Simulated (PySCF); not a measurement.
Isomers of C4H13ClOSi2, mass 168.019 u with the commonest isotopes. The calculation used PBE0/pcSseg-1 in PySCF (dipole) on a GFN2-xTB geometry, gas phase. One conformer each, none proved a minimum here; rigid rotors.

Question: Order these by radius of gyration √(Σ m r²/M), largest first.
A. `[CH3:1][O:2][CH2:3][Si@H:4]([CH3:5])[SiH2:6][CH2:7][Cl:8]` with C1–O2–C3–Si4 -176°, O2–C3–Si4–C5 146°, C3–Si4–Si6–C7 -175°, Si4–Si6–C7–Cl8 -53°
B. `[CH3:1][CH2:2][C@@H:3]([SiH2:4][Cl:5])[SiH2:6][O:7][CH3:8]` with C1–C2–C3–Si4 62°, C2–C3–Si4–Cl5 52°, C2–C3–Si6–O7 57°, C3–Si6–O7–C8 -179°
C. `[CH3:1][CH2:2][CH2:3][CH2:4][Si@H:5]([Cl:6])[O:7][SiH3:8]` with C1–C2–C3–C4 180°, C2–C3–C4–Si5 178°, C3–C4–Si5–Cl6 -62°, C4–Si5–O7–Si8 97°

Answer: C (2.765 Å), A (2.539 Å), B (2.460 Å).

Question: Order these by rotational constant B, largest first.
A. `[CH3:1][CH2:2][CH2:3][CH2:4][Si@H:5]([Cl:6])[O:7][SiH3:8]` with C1–C2–C3–C4 180°, C2–C3–C4–Si5 178°, C3–C4–Si5–Cl6 -62°, C4–Si5–O7–Si8 97°
B. `[CH3:1][CH2:2][C@@H:3]([SiH2:4][Cl:5])[SiH2:6][O:7][CH3:8]` with C1–C2–C3–Si4 62°, C2–C3–Si4–Cl5 52°, C2–C3–Si6–O7 57°, C3–Si6–O7–C8 -179°
C. `[CH3:1][O:2][CH2:3][Si@H:4]([CH3:5])[SiH2:6][CH2:7][Cl:8]` with C1–O2–C3–Si4 -176°, O2–C3–Si4–C5 146°, C3–Si4–Si6–C7 -175°, Si4–Si6–C7–Cl8 -53°

Answer: B (639.1 MHz), C (592.3 MHz), A (474.8 MHz).

Question: Order these by rotational constant C, largest first.
A. `[CH3:1][O:2][CH2:3][Si@H:4]([CH3:5])[SiH2:6][CH2:7][Cl:8]` with C1–O2–C3–Si4 -176°, O2–C3–Si4–C5 146°, C3–Si4–Si6–C7 -175°, Si4–Si6–C7–Cl8 -53°
B. `[CH3:1][CH2:2][C@@H:3]([SiH2:4][Cl:5])[SiH2:6][O:7][CH3:8]` with C1–C2–C3–Si4 62°, C2–C3–Si4–Cl5 52°, C2–C3–Si6–O7 57°, C3–Si6–O7–C8 -179°
C. `[CH3:1][CH2:2][CH2:3][CH2:4][Si@H:5]([Cl:6])[O:7][SiH3:8]` with C1–C2–C3–C4 180°, C2–C3–C4–Si5 178°, C3–C4–Si5–Cl6 -62°, C4–Si5–O7–Si8 97°

Answer: B (535.4 MHz), A (479.7 MHz), C (404.8 MHz).

| SMILES | point group | Ia (u·Å²) | Ib (u·Å²) | Ic (u·Å²) | κ | μa (D) | μb (D) | μc (D) |
| --- | --- | --- | --- | --- | --- | --- | --- | --- |
| COC[Si@H](C)[SiH2]CCl | C1 | 259.62 | 853.27 | 1053.45 | -0.85 | 2.66 | 0.02 | 0.07 |
| CC[C@@H]([SiH2]Cl)[SiH2]OC | C1 | 299.29 | 790.71 | 943.97 | -0.82 | 1.96 | 0.54 | 0.66 |
| CCCC[Si@H](Cl)O[SiH3] | C1 | 255.45 | 1064.31 | 1248.56 | -0.91 | 0.34 | 1.58 | 0.05 |

Run times: 3 timed runs behind this (PBE0/pcSseg-1 NMR shielding; inputs of 21 atoms) needed 81 s to 1.8 min of wall time each, on one thread of various AMD EPYC and Arm Neoverse processors. The hosts were shared with other jobs.
